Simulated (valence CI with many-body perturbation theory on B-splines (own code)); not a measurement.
# Bh XCIII: calculated level list

Level of theory: configuration interaction combined with many-body perturbation theory (CI+MBPT): five valence electrons over a frozen Dirac-Fock core [Ne], a basis of 11 s, 11 p, 10 d, 8 f, 5 g, 2 h functions for each j, with the one-electron correlation potential Σ1, the two-electron term Σ2, the three-electron term Σ3, Breit, model QED; selected CI, second order for the rest, scaled by the run's own slope (own B-spline code, finite nucleus).

The last digits are not significant, and no measured levels were compared; by estimate large intervals hold to a few tenths of a per cent, small ones and those within an open d or f shell to about a per cent. Among the levels kept, up to 3900 cm⁻¹ of a level comes from second order outside the variational space, and about a tenth of that is noise between levels of different J, which matters for small intervals.

Levels 46 to 90 of 178, with energies above the lowest level, (3s^2 3p1/2^2 3p3/2) J=3/2. "Leading %" is the weight of the configuration and term that name the level; weights of strongly mixed levels are sums over their largest components and can fall short. In the jj column 3d3/2^4 stands for four electrons in 3d with j = 3/2.

```
No.  Configuration  Term    J  E (× 10³ cm⁻¹)  Leading %     Second component                      Leading jj
 46      3s.3p3.3d   2P°  3/2           28197         25   10 % 3s.3p3.3d 4P°   3s 3p1/2^2 3p3/2 3d5/2 (76 %)
 47     3s2.3p.3d2   2F°  5/2           28215         11  11 % 3s2.3p.3d2 2D°   3s^2 3p1/2 3d3/2 3d5/2 (53 %)
 48     3s2.3p.3d2   4D°  3/2           28231         43  18 % 3s2.3p.3d2 2D°   3s^2 3p1/2 3d3/2 3d5/2 (95 %)
 49     3s2.3p.3d2   2H°  9/2           28261         56  30 % 3s2.3p.3d2 2G°   3s^2 3p1/2 3d3/2 3d5/2 (99 %)
 50     3s2.3p.3d2   4P°  1/2           28289         38  23 % 3s2.3p.3d2 4D°   3s^2 3p1/2 3d3/2 3d5/2 (78 %)
 51     3s2.3p.3d2   4D°  5/2           28847         13  12 % 3s2.3p.3d2 4F°   3s^2 3p1/2 3d3/2 3d5/2 (66 %)
 52     3s2.3p.3d2   2F°  7/2           28855         40  23 % 3s2.3p.3d2 2G°   3s^2 3p1/2 3d3/2 3d5/2 (80 %)
 53     3s2.3p.3d2   2P°  3/2           28958         22  16 % 3s2.3p.3d2 4D°   3s^2 3p1/2 3d3/2 3d5/2 (74 %)
 54     3s.3p2.3d2    4F  7/2           30763         30   12 % 3s.3p2.3d2 6F  3s 3p1/2^2 3d3/2 3d5/2 (100 %)
 55     3s.3p2.3d2    4F  5/2           30804         24   14 % 3s.3p2.3d2 6G  3s 3p1/2^2 3d3/2 3d5/2 (100 %)
 56     3s.3p2.3d2    4P  3/2           30903         30   21 % 3s.3p2.3d2 6D  3s 3p1/2^2 3d3/2 3d5/2 (100 %)
 57     3s.3p2.3d2    2G  9/2           30977         32   14 % 3s.3p2.3d2 4F  3s 3p1/2^2 3d3/2 3d5/2 (100 %)
 58     3s.3p2.3d2    2F  5/2           31029         26   12 % 3s.3p2.3d2 4G  3s 3p1/2^2 3d3/2 3d5/2 (100 %)
 59     3s.3p2.3d2    2G  7/2           31097         35   21 % 3s.3p2.3d2 4H  3s 3p1/2^2 3d3/2 3d5/2 (100 %)
 60     3s.3p2.3d2    2P  3/2           31144         23    8 % 3s.3p2.3d2 4D   3s 3p1/2^2 3d3/2 3d5/2 (99 %)
 61     3s.3p2.3d2    2P  1/2           31222         34   20 % 3s.3p2.3d2 4D   3s 3p1/2^2 3d3/2 3d5/2 (99 %)
 62     3s2.3p.3d2   4D°  7/2           31899         41  27 % 3s2.3p.3d2 2F°       3s^2 3p1/2 3d5/2^2 (99 %)
 63     3s2.3p.3d2   2G°  9/2           31954         38  25 % 3s2.3p.3d2 4G°      3s^2 3p1/2 3d5/2^2 (100 %)
 64     3s2.3p.3d2   2P°  3/2           32047         30  24 % 3s2.3p.3d2 2D°       3s^2 3p1/2 3d5/2^2 (99 %)
 65     3s2.3p.3d2   2F°  5/2           32078         39  29 % 3s2.3p.3d2 2D°      3s^2 3p1/2 3d5/2^2 (100 %)
 66     3s2.3p.3d2   2P°  1/2           32403         70  21 % 3s2.3p.3d2 4D°       3s^2 3p1/2 3d5/2^2 (99 %)
 67     3s.3p2.3d2    4F  9/2           34506         36   13 % 3s.3p2.3d2 6D      3s 3p1/2^2 3d5/2^2 (100 %)
 68     3s.3p2.3d2    4P  5/2           34705         23   16 % 3s.3p2.3d2 2D      3s 3p1/2^2 3d5/2^2 (100 %)
 69     3s.3p2.3d2    2F  7/2           34796         27   10 % 3s.3p2.3d2 2G      3s 3p1/2^2 3d5/2^2 (100 %)
 70     3s.3p2.3d2    2D  3/2           34873         27   15 % 3s.3p2.3d2 4F       3s 3p1/2^2 3d5/2^2 (99 %)
 71     3s.3p2.3d2    4P  1/2           35108         42   20 % 3s.3p2.3d2 2S       3s 3p1/2^2 3d5/2^2 (99 %)
 72        3s2.3p3   2P°  3/2           37180         50     28 % 3s2.3p3 2D°             3s^2 3p3/2^3 (99 %)
 73         3s.3p4    4P  3/2           39458         64       16 % 3s.3p4 2D         3s 3p1/2 3p3/2^3 (80 %)
 74         3s.3p4    2D  5/2           39734         57       27 % 3s.3p4 4P         3s 3p1/2 3p3/2^3 (83 %)
 75         3s.3p4    2P  1/2           39929         36   22 % 3s2.3p2.3d 4P         3s 3p1/2 3p3/2^3 (55 %)
 76         3s.3p4    2P  3/2           39979         30       21 % 3s.3p4 4P         3s 3p1/2 3p3/2^3 (68 %)
 77     3s2.3p2.3d    2F  7/2           40285         40   29 % 3s2.3p2.3d 2G       3s^2 3p3/2^2 3d3/2 (99 %)
 78     3s2.3p2.3d    4D  5/2           40367         23   22 % 3s2.3p2.3d 2F       3s^2 3p3/2^2 3d3/2 (84 %)
 79     3s2.3p2.3d    4D  3/2           40483         25   14 % 3s2.3p2.3d 4P       3s^2 3p3/2^2 3d3/2 (78 %)
 80     3s2.3p2.3d    4P  1/2           40550         30       30 % 3s.3p4 2P       3s^2 3p3/2^2 3d3/2 (55 %)
 81     3s2.3p2.3d    2D  3/2           40657         46       18 % 3s.3p4 2D       3s^2 3p3/2^2 3d3/2 (70 %)
 82      3s.3p3.3d   6D°  3/2           42090         30   21 % 3s.3p3.3d 4D°   3s 3p1/2 3p3/2^2 3d3/2 (88 %)
 83      3s.3p3.3d   6D°  1/2           42192         47   19 % 3s.3p3.3d 4D°   3s 3p1/2 3p3/2^2 3d3/2 (98 %)
 84      3s.3p3.3d   4F°  5/2           42233         36   24 % 3s.3p3.3d 6D°   3s 3p1/2 3p3/2^2 3d3/2 (97 %)
 85      3s.3p3.3d   4G°  7/2           42381         38   18 % 3s.3p3.3d 4F°   3s 3p1/2 3p3/2^2 3d3/2 (99 %)
 86      3s.3p3.3d   2G°  9/2           42551         50   38 % 3s.3p3.3d 4G°   3s 3p1/2 3p3/2^2 3d3/2 (99 %)
 87            3p5   2P°  3/2           42596         22   19 % 3s.3p3.3d 4F°   3s 3p1/2 3p3/2^2 3d3/2 (69 %)
 88      3s.3p3.3d   4F°  3/2           42689         24         20 % 3p5 2P°   3s 3p1/2 3p3/2^2 3d3/2 (74 %)
 89      3s.3p3.3d   2F°  7/2           42769         29   16 % 3s.3p3.3d 4F°   3s 3p1/2 3p3/2^2 3d3/2 (82 %)
 90      3s.3p3.3d   4D°  1/2           42801         44  15 % 3s2.3p.3d2 4D°   3s 3p1/2 3p3/2^2 3d3/2 (76 %)
```

Timing: the calculation behind this needed 2.5 min (wall time) on one thread of Arm Neoverse V1. The host was shared with other jobs.
